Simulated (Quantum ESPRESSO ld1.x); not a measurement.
ld1.x (Quantum ESPRESSO 7.5) input

```
 &input
    zed=84.0,
    iswitch=1,
    rel=2,
    dft='BLYP',
    config='[Xe] 4f14 5d3',
    rel_dist='average',
    verbosity='high',
    lsmall=.true.,
    prefix='ld1',
    max_out_wfc=37,
    file_charge='ld1.rho',
 /
```

Command: `OMP_NUM_THREADS=1 ld1.x < ld1.in > ld1.out`

It prints, in part:

```
     Program LD1 v.7.5 starts

     --------------------------- All-electron run ----------------------------

     dirac relativistic calculation

     atomic number is 84.00
     dft =BLYP   lsd =0 sic =0 latt =0  beta=0.20 tr2=1.0E-14
     Exchange-correlation= BLYP
                           (   1   3   1   3   0   0   0)
     mesh =2131 r(mesh) = 100.40211 a.u. xmin = -8.00 dx = 0.00800
     1 Ry =  13.60569312 eV, c = 137.03599908

     n l j   nl                  e(Ry)          e(Ha)          e(eV)
     Spin orbit split results
     1 0 0.5 1S 1( 2.00)   -6862.412114714   -3431.206057357 -93367.8733163
     2 0 0.5 2S 1( 2.00)   -1252.115935962    -626.057967981 -17035.9051791
     2 1 0.5 2P 1( 2.00)   -1204.125931676    -602.062965838 -16382.9679078
     2 1 1.5 2P 1( 4.00)   -1023.474382081    -511.737191041 -13925.0783618
     3 0 0.5 3S 1( 2.00)    -317.191468113    -158.595734057  -4315.6097764
     3 1 0.5 3P 1( 2.00)    -295.531411682    -147.765705841  -4020.9096956
     3 1 1.5 3P 1( 4.00)    -254.919053845    -127.459526922  -3468.3504178
     4 0 0.5 4S 1( 2.00)     -87.106980688     -43.553490344  -1185.1508481
     4 1 0.5 4P 1( 2.00)     -77.646086462     -38.823043231  -1056.4288246
     4 1 1.5 4P 1( 4.00)     -67.534035807     -33.767017904   -918.8473666
     3 2 1.5 3D 1( 4.00)    -219.642104748    -109.821052374  -2988.3830741
     3 2 2.5 3D 1( 6.00)    -211.063979128    -105.531989564  -2871.6717293
     5 0 0.5 5S 1( 2.00)     -29.205621674     -14.602810837   -397.3627260
     5 1 0.5 5P 1( 2.00)     -25.720735789     -12.860367894   -349.9484380
     5 1 1.5 5P 1( 4.00)     -23.430901564     -11.715450782   -318.7936563
     4 2 1.5 4D 1( 4.00)     -52.192960437     -26.096480219   -710.1214029
     4 2 2.5 4D 1( 6.00)     -50.300464921     -25.150232461   -684.3726897
     4 3 2.5 4F 1( 6.00)     -30.319047954     -15.159523977   -412.5116622
     4 3 3.5 4F 1( 8.00)     -29.871072098     -14.935536049   -406.4166402
     5 2 1.5 5D 1( 1.20)     -18.163527997      -9.081763998   -247.1273880
     5 2 2.5 5D 1( 1.80)     -17.793254420      -8.896627210   -242.0895593
     Averaged results
     1 0     1S 1( 2.00)   -6862.412114714   -3431.206057357 -93367.8733163
     2 0     2S 1( 2.00)   -1252.115935962    -626.057967981 -17035.9051791
     2 1     2P 1( 6.00)   -1083.691565280    -541.845782640 -14744.3748772
     3 0     3S 1( 2.00)    -317.191468113    -158.595734057  -4315.6097764
     3 1     3P 1( 6.00)    -268.456506457    -134.228253229  -3652.5368437
     4 0     4S 1( 2.00)     -87.106980688     -43.553490344  -1185.1508481
     4 1     4P 1( 6.00)     -70.904719359     -35.452359679   -964.7078526
     3 2     3D 1(10.00)    -214.495229376    -107.247614688  -2918.3562672
     5 0     5S 1( 2.00)     -29.205621674     -14.602810837   -397.3627260
     5 1     5P 1( 6.00)     -24.194179639     -12.097089819   -329.1785835
     4 2     4D 1(10.00)     -51.057463128     -25.528731564   -694.6721750
     4 3     4F 1(14.00)     -30.063061750     -15.031530875   -409.0287925
     5 2     5D 1( 3.00)     -17.941363851      -8.970681925   -244.1046908

     final scf error:  1.9E-15 reached in  24 iterations

     Etot =  -44394.159376 Ry,  -22197.079688 Ha, -604013.308922 eV

     Ekin =   52203.494835 Ry,   26101.747418 Ha,  710264.730674 eV
     Encl = -111527.582012 Ry,  -55763.791006 Ha,-1517410.055598 eV
     Eh   =   15728.675642 Ry,    7864.337821 Ha,  213999.534018 eV
     Exc  =    -798.747842 Ry,    -399.373921 Ha,  -10867.518016 eV

     normalization and overlap integrals

     s(1S/1S) =  1.000000  <r> =   0.0155  <r2> =    0.0003  r(max) =   0.0094
     LC norm =  0.89654377 + SC norm =  0.10345623 =  1.00000000
     s(2S/2S) =  1.000000  <r> =   0.0646  <r2> =    0.0050  r(max) =   0.0553
     LC norm =  0.97604029 + SC norm =  0.02395971 =  1.00000000
     s(2P/2P) =  1.000000  <r> =   0.0529  <r2> =    0.0035  r(max) =   0.0408
     LC norm =  0.97594915 + SC norm =  0.02405085 =  1.00000000
     s(2P/2P) =  1.000000  <r> =   0.0621  <r2> =    0.0047  r(max) =   0.0483
     LC norm =  0.97900119 + SC norm =  0.02099881 =  1.00000000
     s(3S/3S) =  1.000000  <r> =   0.1680  <r2> =    0.0324  r(max) =   0.1565
     LC norm =  0.99190111 + SC norm =  0.00809889 =  1.00000000
     s(3P/3P) =  1.000000  <r> =   0.1586  <r2> =    0.0294  r(max) =   0.1456
     LC norm =  0.99195497 + SC norm =  0.00804503 =  1.00000000
     s(3P/3P) =  1.000000  <r> =   0.1753  <r2> =    0.0357  r(max) =   0.1616
     LC norm =  0.99284533 + SC norm =  0.00715467 =  1.00000000
     s(4S/4S) =  1.000000  <r> =   0.3694  <r2> =    0.1541  r(max) =   0.3511
     LC norm =  0.99717225 + SC norm =  0.00282775 =  1.00000000
     s(4P/4P) =  1.000000  <r> =   0.3698  <r2> =    0.1557  r(max) =   0.3483
     LC norm =  0.99726980 + SC norm =  0.00273020 =  1.00000000
     s(4P/4P) =  1.000000  <r> =   0.4044  <r2> =    0.1858  r(max) =   0.3803
     LC norm =  0.99761209 + SC norm =  0.00238791 =  1.00000000
     s(3D/3D) =  1.000000  <r> =   0.1520  <r2> =    0.0271  r(max) =   0.1251
     LC norm =  0.99295468 + SC norm =  0.00704532 =  1.00000000
     s(3D/3D) =  1.000000  <r> =   0.1571  <r2> =    0.0288  r(max) =   0.1291
     LC norm =  0.99318918 + SC norm =  0.00681082 =  1.00000000
     s(5S/5S) =  1.000000  <r> =   0.7831  <r2> =    0.6838  r(max) =   0.7447
     LC norm =  0.99914141 + SC norm =  0.00085859 =  1.00000000
     s(5P/5P) =  1.000000  <r> =   0.8191  <r2> =    0.7506  r(max) =   0.7689
     LC norm =  0.99921514 + SC norm =  0.00078486 =  1.00000000
     s(5P/5P) =  1.000000  <r> =   0.8865  <r2> =    0.8780  r(max) =   0.8396
     LC norm =  0.99930750 + SC norm =  0.00069250 =  1.00000000
     s(4D/4D) =  1.000000  <r> =   0.4065  <r2> =    0.1906  r(max) =   0.3683
     LC norm =  0.99781259 + SC norm =  0.00218741 =  1.00000000
     s(4D/4D) =  1.000000  <r> =   0.4173  <r2> =    0.2007  r(max) =   0.3773
     LC norm =  0.99789911 + SC norm =  0.00210089 =  1.00000000
     s(4F/4F) =  1.000000  <r> =   0.4210  <r2> =    0.2099  r(max) =   0.3319
     LC norm =  0.99824409 + SC norm =  0.00175591 =  1.00000000
     s(4F/4F) =  1.000000  <r> =   0.4267  <r2> =    0.2154  r(max) =   0.3346
     LC norm =  0.99827881 + SC norm =  0.00172119 =  1.00000000
     s(5D/5D) =  1.000000  <r> =   0.9865  <r2> =    1.0944  r(max) =   0.9168
     LC norm =  0.99943946 + SC norm =  0.00056054 =  1.00000000
     s(5D/5D) =  1.000000  <r> =   1.0071  <r2> =    1.1401  r(max) =   0.9391
     LC norm =  0.99945737 + SC norm =  0.00054263 =  1.00000000

     LC charge = 70.40908464 + SC charge =  0.59091536 = 71.00000000

     ------------------------ End of All-electron run ------------------------
```

Run on one thread of a shared host, so times are rough (Intel(R) Xeon(R) Processor @ 2.60GHz): 0.48 s of CPU time, 1.7 s wall, 24 iterations on 2131 mesh points.
